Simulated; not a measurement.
Sg14+, 92 electrons, occupied as [Rn] 5f6 (the NIST ground configuration).

All-electron calculation, scalar-relativistic Kohn-Sham, PBE, spin-unpolarised, spherical densities, point nucleus. Program: a radial shooting solver on a logarithmic mesh with Libxc functionals.

Energy parts (eV):
part                       energy
total                 -1101250.12
kinetic                1410939.70
electron-nucleus      -2867173.99
Hartree                 371378.50
exchange-correlation    -16394.32

Orbitals (lengths in bohr, moments of r in powers of bohr; r(90%) holds 90 % of the orbital's charge):
| orbital | occ. | eigenvalue (eV) | <1/r> | <r^2> | r(90%) |
|---|---|---|---|---|---|
| 1s | 2 | -166829.2 | 165.8 | 0.0001686 | 0.0204 |
| 2s | 2 | -33309.87 | 39.03 | 0.002473 | 0.0716 |
| 2p | 6 | -25896.03 | 29.09 | 0.002456 | 0.0734 |
| 3s | 2 | -9000.840 | 14.05 | 0.01599 | 0.174 |
| 3p | 6 | -7008.343 | 11.35 | 0.01854 | 0.189 |
| 3d | 10 | -5680.510 | 10.31 | 0.01569 | 0.179 |
| 4s | 2 | -2697.690 | 6.153 | 0.07179 | 0.360 |
| 4p | 6 | -2051.858 | 5.121 | 0.08854 | 0.402 |
| 4d | 10 | -1545.519 | 4.604 | 0.09537 | 0.424 |
| 4f | 14 | -1055.058 | 4.260 | 0.08758 | 0.420 |
| 5s | 2 | -871.2080 | 2.905 | 0.2798 | 0.703 |
| 5p | 6 | -656.6780 | 2.433 | 0.3637 | 0.804 |
| 5d | 10 | -472.5032 | 2.101 | 0.4587 | 0.914 |
| 5f | 6 | -297.6252 | 1.738 | 0.6274 | 1.09 |
| 6s | 2 | -338.9710 | 1.419 | 1.038 | 1.34 |
| 6p | 6 | -270.0027 | 1.189 | 1.396 | 1.56 |

The highest occupied level is 6p at -270.00 eV. Summed over all electrons, <r^2> = 24.72 bohr^2, which gives a Langevin (diamagnetic) susceptibility term of -19.6 x 10^-6 cm^3/mol. For comparison, the ionisation energy in NIST's Atomic Spectra Database is 306 eV (theoretical). In exact Kohn-Sham theory the highest level is minus the ionisation energy, but local and semilocal functionals leave it too shallow, through self-interaction and a potential that decays too fast; potentials with the right tail come closer.

Beside tabulated values, note that spin-unpolarised runs miss the spin-polarisation part of the exchange energy of open shells, and scalar-relativistic runs lack spin-orbit coupling.

Run time: the run behind this took 0.18 s of wall time on one thread (processor not recorded).
